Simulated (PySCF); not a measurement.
J couplings in [C3H10B]-

Geometry (Å), atoms numbered from 1 in this order:
```xyz
14

B    -0.0923    1.4936   -0.8116
C    -0.0567    0.1271    0.1073
C     1.1739   -0.7257   -0.1845
C    -1.3212   -0.7089   -0.0622
H     0.9428    2.1764   -0.6247
H    -0.1530    1.1788   -2.0273
H    -1.0956    2.1898   -0.5266
H    -0.0023    0.4266    1.1763
H     2.1008   -0.1506   -0.0209
H     1.1800   -1.0372   -1.2456
H     1.2351   -1.6511    0.4288
H    -1.3338   -1.6342    0.5541
H    -2.2198   -0.1219    0.1922
H    -1.4360   -1.0189   -1.1175
```

Total charge -1.

Method: B3LYP/pcJ-1 (spin–dipole term only in couplings to heteroatoms)//PBE0-D3(BJ)/def2-SVP, PySCF; isolated molecule, single conformer, non-relativistic. Couplings are averaged over pairs made equivalent by symmetry, fast rotation or ring inversion, so a value needn't be that of the named pair in this geometry, while other rotamers aren't included; one pair stands for each set, and the list holds those of at least 1.5 Hz over up to four bonds.

Isotopes: ¹³C, ¹H, ¹¹B.

| pair | bonds | J (Hz) |
| --- | --- | --- |
| B1, C2 | 1 | 44.9 |
| B1, H5 | 1 | 88.9 |
| C2, C3 | 1 | 33.2 |
| C2, H8 | 1 | ? |
| C3, H9 | 1 | ? |
| B1, H8 | 2 | -4.6 |
| C2, H5 | 2 | -1.8 |
| C2, H9 | 2 | -2.6 |
| C3, H8 | 2 | -2.5 |
| H5, H6 | 2 | ? |
| H9, H10 | 2 | ? |
| B1, H9 | 3 | ? |
| C3, H5 | 3 | 7.2 |
| C3, H12 | 3 | 6.5 |
| H5, H8 | 3 | 4.3 |
| H8, H9 | 3 | 7.5 |

Estimate the withheld couplings, with signs.

Answers


- ¹J(C2,H8) = 117.7 Hz (bond length 1.111 Å, sp3 carbon)
- ¹J(C3,H9) = 125.8 Hz (mean over equivalent pairs that range from 119.7 to 130.1 Hz in this conformer)
- ²J(H5,H6) = -9.5 Hz
- ²J(H9,H10) = -12.0 Hz (mean over equivalent pairs that range from -14.4 to -10.6 Hz in this conformer)
- ³J(B1,H9) = 4.2 Hz (mean over equivalent pairs that range from 1.6 to 8.4 Hz in this conformer)

The B3LYP/pcJ-1 indirect spin-spin coupling run behind this (14 atoms in its input) took 18 s (wall time) on one thread (processor not recorded).
